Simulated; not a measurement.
Input (RI-MP2/def2-QZVPPD):
A basis named .json is the Basis Set Exchange file of that set.

Input:
```yaml
crystal:
  periodic: [false, false, false]
  atoms:
    - {symbol: Rb, position_ang: [-0.00000000, -0.00000000, -0.47935972]}
    - {symbol: F, position_ang: [0.00000000, 0.00000000, 1.97070106]}
basis:
  gaussian:
    orbitals: def2-QZVPPD.json
    fitting: {mean_field: def2-universal-jkfit, correlation: def2-QZVPPD-RIFIT.json}
total_charge: -1
magnetization: {spin_polarized: true, initial_magnetization: 1}
correlation: {method: mp2, electrons: outside_noble_gas}
```

Output:

```
Functional definition: HF
integrals: 0.04 GiB planned
188 factors; integrals over basis functions are off by at most 1.4e0 eV
337 factors; integrals over basis functions are off by at most 1.2e0 eV
mean field: 0.19 GiB planned
mean field evaluation 1: about -3349.7871 eV, gradient 3.6e1 eV
mean field evaluation 2: about -3352.4645 eV, gradient 3.8e1 eV
mean field evaluation 4: about -3356.0358 eV, gradient 1.9e0 eV
mean field evaluation 8: about -3356.1372 eV, gradient 2.1e-3 eV
mean field evaluation 16: about -3355.4773 eV, gradient 7.9e-1 eV
mean field evaluation 32: about -3355.6693 eV, gradient 1.9e0 eV
mean field evaluation 64: about -3352.4646 eV, gradient 3.8e1 eV
mean field -3356.13716546 eV, -123.3357659593 hartree, gradient 1.6e-6 eV, S^2 0.750057; 12 other end points of the search recorded, 0 dependent functions left out
5 core orbitals not correlated, not the lowest: weight in the atoms' cores, before any rotation towards them, 0.977 or more for the frozen orbitals, at most 0.013 for the correlated occupied ones
reference -3356.13716546 eV, -123.3357659593 hartree; 5, 4 occupied and 119, 120 virtual orbitals, 337 factors
second order -8.33730109 eV of doubles, -0.00000000 eV of singles
Total energy: -3364.47446655 eV, -123.6421561230 hartree
```
